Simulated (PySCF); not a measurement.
**Mt⁹⁰⁺ (meitnerium, charge +90) across methods**

[Ar] 3d1, 2D determinant. Computed with PySCF 2.14 in an uncontracted even-tempered set (16 s from 36 bohr⁻², ratio 2.5; 13 p from 47 bohr⁻², ratio 2.5; 7 d from 47 bohr⁻², ratio 2.5; 4 f from 160 bohr⁻², ratio 2.7; 3 g from 250 bohr⁻², ratio 2.7), with the spin-free X2C one-electron Hamiltonian (Gaussian nucleus).

| method | E (hartree) | mean ε 3p α (eV) | mean ε 3p β (eV) | mean ε 3d α (eV) | Σ⟨r²⟩ (bohr²) | ⟨S²⟩ |
| --- | --- | --- | --- | --- | --- | --- |
| UHF | -32638.18921 | -15021.1 | -14999.2 | -13632.5 | 0.1457 | 0.750 |
| B3LYP | -32646.13 | -14932.0 | -14919.3 | -13546.0 | 0.1456 | 0.750 |
| r2SCANh | -32644.94 | -14931.1 | -14918.0 | -13542.3 | 0.1456 | 0.750 |
| LDA | -32622.15 | -14904.6 | -14894.0 | -13516.9 | 0.1457 | 0.750 |
| PBE0 | -32645.96 | -14937.5 | -14924.3 | -13550.7 | 0.1456 | 0.750 |
| r2SCAN | -32645.58 | -14920.9 | -14908.8 | -13532.1 | 0.1456 | 0.750 |
| PBE | -32648.25 | -14909.0 | -14898.6 | -13522.9 | 0.1456 | 0.750 |

Spin-orbit coupling, absent here, splits the open shell strongly.
